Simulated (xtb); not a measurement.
C2H9AlOSi, charge +2, triplet, at a GFN2-xTB geometry of the parent state (such geometries of metal compounds can be far from the true shape) (a state made from the parent by changing its charge; the spin is typed, not shown lowest); GFN0-xTB (xtb).

The xtb input:
```
$ xtb mol.xyz --gfn 0 --chrg 2 --uhf 2 --json

# file mol.xyz
14

Al     0.19947809     1.01072194     0.64198824
C      1.96346263     1.67289495    -0.59799091
H      2.72582329     0.90338082    -0.54082229
H      2.31089939     2.60750456    -0.16649753
H      1.62513190     1.81060607    -1.61937340
C     -1.50823511     0.64772426     2.07317265
H     -1.32198387    -0.28904330     2.58722128
H     -2.42679670     0.60143856     1.49842604
H     -1.51493437     1.48519135     2.76506271
O     -0.07968419    -0.40763744    -0.25865355
Si    -0.34460562    -1.75378534    -1.11500751
H     -1.52119616    -2.41299974    -0.54181353
H      0.84571694    -2.59828728    -0.99594607
H     -0.58528864    -1.35679709    -2.50386103
```

Question: Write the output that xtb gives for this input, abridged.

Answer: 
```
   ID    Z sym.   atoms
    1   13 Al     1
    2    6 C      2, 6
    3    1 H      3-5, 7-9, 12-14
    4    8 O      10
    5   14 Si     11

           -------------------------------------------------
          |                Calculation Setup                |
           -------------------------------------------------

           -------------------------------------------------
          |                 G F N 0 - x T B                 |
           -------------------------------------------------

          ...................................................
          :                      SETUP                      :
          :.................................................:
          :  # basis functions                  50          :
          :  # atomic orbitals                  48          :
          :  # shells                           30          :
          :  # electrons                        28          :
          :  electronic temp.          300.0000000     K    :
          :  accuracy                    1.0000000          :
          :  -> integral cutoff          0.2500000E+02      :
          :  -> integral neglect         0.1000000E-07      :
          ...................................................

         :::::::::::::::::::::::::::::::::::::::::::::::::::::
         ::                     SUMMARY                     ::
         :::::::::::::::::::::::::::::::::::::::::::::::::::::
         :: total energy             -11.925980713658 Eh    ::
         :: gradient norm              0.035477303352 Eh/a0 ::
         :: HOMO-LUMO gap              2.714452484332 eV    ::
         ::.................................................::
         :: H0 energy                -14.852971626084 Eh    ::
         :: repulsion energy           0.176158141517 Eh    ::
         :: electrostat energy         2.753475274368 Eh    ::
         :: -> Gsolv                   0.000000000000 Eh    ::
         ::    -> Gsasa                0.000000000000 Eh    ::
         ::    -> Gshift               0.000000000000 Eh    ::
         :: dispersion energy         -0.002642503460 Eh    ::
         :: short-range corr.         -0.000000000000 Eh    ::
         :: add. restraining           0.000000000000 Eh    ::
         :: total charge               2.000000000000 e     ::
         :::::::::::::::::::::::::::::::::::::::::::::::::::::

           -------------------------------------------------
          |                Property Printout                |
           -------------------------------------------------

    * Orbital Energies and Occupations

         #    Occupation            Energy/Eh            Energy/eV
      -------------------------------------------------------------
         1        2.0000           -0.6839789             -18.6120
       ...           ...                  ...                  ...
         3        2.0000           -0.6234992             -16.9663
         4        2.0000           -0.5981081             -16.2753
         5        2.0000           -0.5344871             -14.5441
         6        2.0000           -0.5341187             -14.5341
         7        2.0000           -0.5315183             -14.4633
         8        2.0000           -0.5309899             -14.4490
         9        2.0000           -0.4858651             -13.2211
        10        2.0000           -0.4813577             -13.0984
        11        2.0000           -0.4812251             -13.0948
        12        2.0000           -0.4466909             -12.1551
        13        1.9999           -0.4433056             -12.0630
        14        1.0001           -0.4249393             -11.5632
        15        1.0000           -0.4166430             -11.3374 (HOMO)
        16                         -0.3168887              -8.6230 (LUMO)
        17                         -0.2165909              -5.8937
        18                         -0.2165285              -5.8920
        19                         -0.2083961              -5.6707
        20                         -0.1798208              -4.8932
        21                         -0.1609606              -4.3800
        22                         -0.1576301              -4.2893
        23                         -0.1432482              -3.8980
        24                         -0.1413126              -3.8453
        25                         -0.1273729              -3.4660
        26                         -0.1059089              -2.8819
       ...                                ...                  ...
        48                          1.1503098              31.3015
      -------------------------------------------------------------
                  HL-Gap            0.0997543 Eh            2.7145 eV
             Fermi-level            0.0000000 Eh            0.0000 eV

     #   Z          covCN         q      C6AA      α(0)
     1  13 Al       2.241     0.452   162.573    26.826
     2   6 C        3.502    -0.454    36.381     9.005
     3   1 H        0.925     0.320     0.652     1.262
     4   1 H        0.925     0.337     0.609     1.220
     5   1 H        0.925     0.320     0.652     1.263
     6   6 C        3.500    -0.454    36.419     9.014
     7   1 H        0.925     0.320     0.651     1.262
     8   1 H        0.925     0.320     0.652     1.263
     9   1 H        0.925     0.337     0.608     1.219
    10   8 O        1.504    -0.444    21.701     6.293
    11  14 Si       3.579     0.612   134.626    21.530
    12   1 H        0.918     0.107     1.724     2.053
    13   1 H        0.918     0.113     1.673     2.023
    14   1 H        0.918     0.112     1.677     2.025

 Mol. C6AA /au·bohr⁶  :       2421.513873
 Mol. C8AA /au·bohr⁸  :     112481.252793
 Mol. α(0) /au        :         86.258962

Wiberg/Mayer (AO) data.
largest (>0.10) Wiberg bond orders for each atom

 ---------------------------------------------------------------------------
     #   Z sym  total        # sym  WBO       # sym  WBO       # sym  WBO
 ---------------------------------------------------------------------------
     1  13 Al   2.306 --    10 O    1.044     2 C    0.486     6 C    0.485
     2   6 C    3.579 --     4 H    0.955     3 H    0.953     5 H    0.953
                             1 Al   0.486    10 O    0.160
     3   1 H    0.985 --     2 C    0.953
     4   1 H    0.986 --     2 C    0.955
     5   1 H    0.985 --     2 C    0.953
     6   6 C    3.584 --     9 H    0.955     8 H    0.954     7 H    0.953
                             1 Al   0.485    10 O    0.159
     7   1 H    0.985 --     6 C    0.953
     8   1 H    0.985 --     6 C    0.954
     9   1 H    0.986 --     6 C    0.955
    10   8 O    2.534 --    11 Si   1.130     1 Al   1.044     2 C    0.160
                             6 C    0.159
    11  14 Si   3.910 --    10 O    1.130    13 H    0.888    14 H    0.888
                            12 H    0.886
    12   1 H    0.905 --    11 Si   0.886
    13   1 H    0.911 --    11 Si   0.888
    14   1 H    0.911 --    11 Si   0.888
 ---------------------------------------------------------------------------

Topologies differ in total number of bonds
Writing topology from bond orders to xtbtopo.mol

 dipole moment from electron density (au)
     X       Y       Z
   0.9033   4.5753   2.9058  total (Debye):   13.966

           -------------------------------------------------
          | TOTAL ENERGY              -11.925980713658 Eh   |
          | GRADIENT NORM               0.035477303352 Eh/α |
          | HOMO-LUMO GAP               2.714452484332 eV   |
           -------------------------------------------------

normal termination of xtb
```
